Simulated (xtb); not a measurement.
xtb input (GFN1-xTB):

```bash
xtb mol.xyz --gfn 1 --sp --chrg 1 --uhf 1
```
mol.xyz:
```
3

Ge    -0.01104719    -0.02428911     0.76784213
Br     1.09411213    -1.62548576    -0.38711500
Br    -1.08401184     1.64769295    -0.31491209
```

End of the output:

```
         :::::::::::::::::::::::::::::::::::::::::::::::::::::
         ::                     SUMMARY                     ::
         :::::::::::::::::::::::::::::::::::::::::::::::::::::
         :: total energy              -9.005578190578 Eh    ::
         :: gradient norm              0.022683152514 Eh/a0 ::
         :: HOMO-LUMO gap              2.514498347214 eV    ::
         ::.................................................::
         :: SCC energy                -9.028425208379 Eh    ::
         :: -> electrostatic           0.110214745864 Eh    ::
         :: repulsion energy           0.024073105125 Eh    ::
         :: dispersion energy         -0.001226087324 Eh    ::
         :: halogen bond corr.         0.000000000000 Eh    ::
         :: add. restraining           0.000000000000 Eh    ::
         :: total charge               1.000000000000 e     ::
         :::::::::::::::::::::::::::::::::::::::::::::::::::::

           -------------------------------------------------
          |                Property Printout                |
           -------------------------------------------------

    * Orbital Energies and Occupations

         #    Occupation            Energy/Eh            Energy/eV
      -------------------------------------------------------------
         1        2.0000           -0.9702135             -26.4009
         2        2.0000           -0.9684491             -26.3528
         3        2.0000           -0.8182459             -22.2656
         4        2.0000           -0.7247090             -19.7203
         5        2.0000           -0.7126059             -19.3910
         6        2.0000           -0.7075619             -19.2537
         7        2.0000           -0.7050522             -19.1854
         8        2.0000           -0.6943238             -18.8935
         9        1.0000           -0.6275342             -17.0761 (HOMO)
        10                         -0.5351281             -14.5616 (LUMO)
        11                         -0.4664620             -12.6931
        12                         -0.4165181             -11.3340
        13                         -0.4005736             -10.9002
        14                         -0.3996094             -10.8739
        15                         -0.3639889              -9.9046
        16                         -0.3516258              -9.5682
Note: The following floating-point exceptions are signalling: IEEE_DENORMAL
normal termination of xtb
        17                         -0.3436666              -9.3516
        18                         -0.3356270              -9.1329
        19                         -0.3253506              -8.8532
        20                         -0.3188862              -8.6773
       ...                                ...                  ...
        27                          0.0633139               1.7229
      -------------------------------------------------------------
                  HL-Gap            0.0924061 Eh            2.5145 eV
             Fermi-level           -0.6211301 Eh          -16.9018 eV

  Mulliken/CM5 charges         n(s)   n(p)   n(d)
     1Ge    0.76642  0.70276   1.580  1.075  0.578
     2Br    0.11679  0.14862   1.953  4.921  0.009
     3Br    0.11679  0.14862   1.953  4.921  0.009

Wiberg/Mayer (AO) data.
largest (>0.10) Wiberg bond orders for each atom

 ---------------------------------------------------------------------------
     #   Z sym  total        # sym  WBO       # sym  WBO       # sym  WBO
 ---------------------------------------------------------------------------
     1  32 Ge   3.039 --     2 Br   1.519     3 Br   1.519
     2  35 Br   1.660 --     1 Ge   1.519     3 Br   0.141
     3  35 Br   1.660 --     1 Ge   1.519     2 Br   0.141
 ---------------------------------------------------------------------------

Topologies differ in total number of bonds
Writing topology from bond orders to xtbtopo.mol

 dipole moment from electron density (au)
     X       Y       Z
  -0.0250  -0.0549   1.7356  total (Debye):    4.414

           -------------------------------------------------
          | TOTAL ENERGY               -9.005578190578 Eh   |
          | GRADIENT NORM               0.022683152514 Eh/α |
          | HOMO-LUMO GAP               2.514498347214 eV   |
           -------------------------------------------------

------------------------------------------------------------------------
------------------------------------------------------------------------
 total:
 SCF:
```
